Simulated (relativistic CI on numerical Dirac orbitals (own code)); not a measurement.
Computed by Dirac-Coulomb-Breit CI, KLI orbitals optimised for each configuration, model QED (radiative potential, 1s self-energy scaled to tabulated hydrogen-like ionisation energies), unscaled Slater integrals (own radial code, finite nucleus).

Configuration list (outside the closed core [Kr]): 4d10 4f14 5s, 4d10 4f14 5p, 4d10 4f14 5d, 4d10 4f13 5s2, 4d10 4f14 5f, 4d10 4f14 5g, 4d10 4f13 5s 5p, 4d10 4f13 5s 5d, 4d10 4f14 6s, 4d9 4f14 5s2, 4d10 4f14 6p, 4d10 4f13 5s 5f, 4d10 4f14 6d, 4d9 4f14 5s 5p, 4d10 4f13 5s 6s, 4d10 4f14 6f, 4d10 4f13 5s 5g. Double excitations out of closed p, d and f shells are left out; levels of such configurations are missing from the list, as are those of other unlisted configurations, and high levels can miss mixing partners.

At this charge energies of transitions that change n are usually good to better than 1 %, and those within a shell (Δn = 0) to a few per cent.

Outline of the computed level scheme of No XLII. Lowest level of each configuration: 4d10 4f14 5s 2S_1/2 at 0.000 eV; 4d10 4f14 5p 2P°_1/2 at 90.185 eV; 4d10 4f13 5s2 2F°_7/2 at 279.110 eV; 4d10 4f13 5s 5p 4D_7/2 at 358.861 eV; 4d10 4f14 5d 2D_3/2 at 376.703 eV; 4d10 4f14 5f 2F°_5/2 at 572.258 eV; 4d10 4f13 5s 5d 4P°_5/2 at 649.810 eV; 4d10 4f14 6s 2S_1/2 at 669.691 eV.

Some strong electric-dipole decays among the lowest 45 levels: 4d10 4f14 6s 2S_1/2 → 4d10 4f14 5p 2P°_3/2 (4.5e+12 s⁻¹); 4d10 4f13 5s 5d 4H°_11/2 → 4d10 4f13 5s 5p 2G_9/2 (2.2e+12 s⁻¹); 4d10 4f14 5d 2D_3/2 → 4d10 4f14 5p 2P°_1/2 (2.2e+12 s⁻¹); 4d10 4f13 5s 5d 2P°_3/2 → 4d10 4f13 5s 5p 2D_5/2 (2.0e+12 s⁻¹); 4d10 4f13 5s 5p 2F_5/2 → 4d10 4f13 5s2 2F°_5/2 (1.9e+12 s⁻¹); 4d10 4f13 5s 5p 2F_7/2 → 4d10 4f13 5s2 2F°_7/2 (1.9e+12 s⁻¹); 4d10 4f13 5s 5p 2G_7/2 → 4d10 4f13 5s2 2F°_5/2 (1.8e+12 s⁻¹); 4d10 4f13 5s 5p 2G_9/2 → 4d10 4f13 5s2 2F°_7/2 (1.8e+12 s⁻¹).

LS names give the leading component of a level, which can be under half, so a name can repeat, a term be missing and a line seem to break the LS rules.

Run time: the run behind this took 1.3 s of wall time on one thread of Arm Neoverse V1. The host was shared, so the time is rough.
